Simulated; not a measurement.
Starting geometry of a relaxation: CH5B2 (charge +1), drawn as B[CH+]B.

```xyz
8

C      0.0445    -0.5299    -0.2505
B      1.3152     0.1422     0.3627
B     -1.3430     0.1881    -0.2066
H      0.1266    -1.5076    -0.7126
H      2.3546    -0.4170     0.3194
H      1.2467     1.2072     0.8707
H     -2.2913    -0.3369    -0.6757
H     -1.4534     1.2538     0.2925
```
Charge +1, spin multiplicity 1.

Q: Where does a relaxation with PBE/def2-TZVP, restricted as run take it?

A: After 33 energy evaluations the energy has fallen by 381.0 kJ/mol and it rearranges. Against the intended bonding: No longer counted as bonds: B3–H7 (1.18 → 2.03 Å). Newly counted as bonds: C1–H7 (2.38 → 1.12 Å). The end point (Cs): minimum.

Final geometry:
```xyz
8

C     -0.2316    -0.2668    -0.3554
B      1.2248     0.3045     0.0884
B     -1.3866    -0.0017     0.4581
H     -0.1866    -1.3823    -0.4159
H      1.8958    -0.4016     0.7733
H      1.5260     1.3848    -0.3116
H     -0.4995     0.1523    -1.3568
H     -2.3425     0.2108     1.1198
```

Another start of this set ends 51.4 kJ/mol lower at this level (bonds 1 B–B, 2 B–C, 4 B–H, 2 C–H; C2v). The run left the plane of its flat start without a push: numerical noise or an electronic solution of lower symmetry broke it. Bonds are judged by distance (1.2 times the sum of covalent radii, 1.32 for bridging hydrogen, 1.5 where pieces are held stiffly; atoms across a flat four-ring of two O, N, S or halogen bridges, and doubly bridged s-block atoms, are not joined).
